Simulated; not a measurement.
Results of a calculation; reference values are marked as such.
Task: The mean radii <r> (bohr) of the occupied orbitals of an atom or ion are listed with their occupations. Code: a radial shooting solver on a logarithmic mesh with Libxc functionals. Model: scalar-relativistic Kohn-Sham, PBE, spin-unpolarised, spherical densities, finite nucleus; Fermi nuclear charge, rms radius of each element as measured or else 0.836 A^(1/3) + 0.57 fm.

| orbital | occ. | <r> |
|---|---|---|
| 1s | 2 | 0.01240 |
| 2s | 2 | 0.05199 |
| 2p | 6 | 0.04935 |
| 3s | 2 | 0.1343 |
| 3p | 6 | 0.1400 |
| 3d | 10 | 0.1278 |
| 4s | 2 | 0.2889 |
| 4p | 6 | 0.3140 |
| 4d | 10 | 0.3247 |
| 4f | 14 | 0.3156 |
| 5s | 2 | 0.5893 |
| 5p | 6 | 0.6666 |
| 5d | 10 | 0.7715 |
| 6s | 2 | 1.290 |
| 6p | 6 | 1.616 |
| 5f | 9 | 1.137 |
| 7s | 2 | 3.387 |

Name the element and its charge.

Result: Z = 98, californium, charge +1: Cf+ in [Rn] 5f9 7s2. The 1s radius gives Z: for a bare nucleus <r> = (2 gamma + 1)/(2Z) with gamma = sqrt(1 - (Z/c)^2), 0.01223 bohr for Z = 98, and screening makes it slightly larger (0.01240 here). The occupations add up to 97, and the charge is Z minus that.

Run time: the calculation behind this took 0.2 s of wall time on one thread (processor not recorded).
